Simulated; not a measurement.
The numbers below are computed, except where a source is named.
Ti2+, configuration [Ar] 3d1.75 4d0.25 (fractional occupations, a model configuration).

Level of theory: non-relativistic Kohn-Sham, PBE, spin-unpolarised, spherical densities, point nucleus (a radial shooting solver on a logarithmic mesh with Libxc functionals).

Energy parts (eV):
total: -23080.548
kinetic: 23060.386
electron-nucleus: -54308.720
Hartree: 9290.163
exchange-correlation: -1122.377

Orbitals (lengths in bohr, moments of r in powers of bohr; r(max) is where P^2 peaks):
[
 {"orbital": "1s", "occ.": "2", "eigenvalue (eV)": "-4855.205", "<1/r>": "21.53", "r(max)": "0.04613"},
 {"orbital": "2s", "occ.": "2", "eigenvalue (eV)": "-549.3531", "<1/r>": "4.493", "r(max)": "0.2713"},
 {"orbital": "2p", "occ.": "6", "eigenvalue (eV)": "-461.8946", "<1/r>": "4.430", "r(max)": "0.2205"},
 {"orbital": "3s", "occ.": "2", "eigenvalue (eV)": "-79.9902", "<1/r>": "1.387", "r(max)": "0.8751"},
 {"orbital": "3p", "occ.": "6", "eigenvalue (eV)": "-56.8892", "<1/r>": "1.267", "r(max)": "0.9027"},
 {"orbital": "3d", "occ.": "1.75", "eigenvalue (eV)": "-21.7948", "<1/r>": "0.9476", "r(max)": "0.9586"},
 {"orbital": "4s", "occ.": "0", "eigenvalue (eV)": "-17.8346", "<1/r>": "0.4514", "r(max)": "2.578"},
 {"orbital": "4p", "occ.": "0", "eigenvalue (eV)": "-13.3641", "<1/r>": "0.3813", "r(max)": "3.007"},
 {"orbital": "4d", "occ.": "0.25", "eigenvalue (eV)": "-7.6839", "<1/r>": "0.2695", "r(max)": "4.543"}
]

The highest occupied level is 4d at -7.684 eV. The configuration is held as typed, so some empty levels lie below it. Summed over all electrons, <r^2> = 22.83 bohr^2, which gives a Langevin (diamagnetic) susceptibility term of -18.1 x 10^-6 cm^3/mol. The electron density at the nucleus is 7138 e/bohr^3.

The calculation behind this took 0.08 s of wall time on one thread (processor not recorded).
